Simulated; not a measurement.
Question: Species: Po XII. Configuration: [Kr] 4d10 4f14 5s2 5p5 5d6 (not the ground configuration). Calculated with a radial shooting solver on a logarithmic mesh with Libxc functionals: scalar-relativistic Kohn-Sham, PBE, spin-polarised, spherical densities, finite nucleus; open shells are filled with parallel spins first (spin-orbit coupling, left out, can overturn this in heavy ions); Fermi nuclear charge, rms radius 5.5628 fm. Some entries of the table are withheld. Estimate them.

orbital,occ.,eigenvalue (Ry),<r^2> (bohr^2),<r> (bohr)
1s up,1,-6865.163,0.0003356,0.01554
1s down,1,-6865.148,0.0003356,0.01554
2s up,1,-1250.811,0.005075,0.06539
2s down,1,-1250.756,0.005075,0.06539
2p up,3,-1069.507,0.004358,0.05967
2p down,3,-1069.455,0.004358,0.05967
3s up,1,-314.1807,0.03257,0.1687
3s down,1,-314.1519,0.03257,0.1687
3p up,3,-262.5322,0.03394,0.1710
3p down,3,-262.5002,0.03394,0.1710
3d up,5,-211.3648,0.02813,0.1551
3d down,5,-211.3187,0.02813,0.1551
4s up,1,-83.71066,0.1543,0.3698
4s down,1,-83.64899,0.1543,0.3698
4p up,3,-66.76292,0.1771,0.3949
4p down,3,-66.70335,0.1770,0.3948
4d up,5,-47.61276,0.1969,0.4134
4d down,5,-47.54271,0.1965,0.4130
4f up,7,-26.58243,0.2151,0.4259
4f down,7,-26.49639,0.2132,0.4244
5s up,1,-26.04014,(1),0.7911
5s down,1,-25.67307,(2),0.7878
5p up,3,-20.97558,0.8652,0.8799
5p down,2,-20.56271,0.8627,0.8779
5d up,5,-15.03772,1.178,1.023
5d down,1,-14.61544,1.190,1.028

Answer: 
(1) 5s up <r^2> (bohr^2): 0.6977
(2) 5s down <r^2> (bohr^2): 0.6926

Timing: the run behind this took 0.21 s of wall time on one thread (processor not recorded).
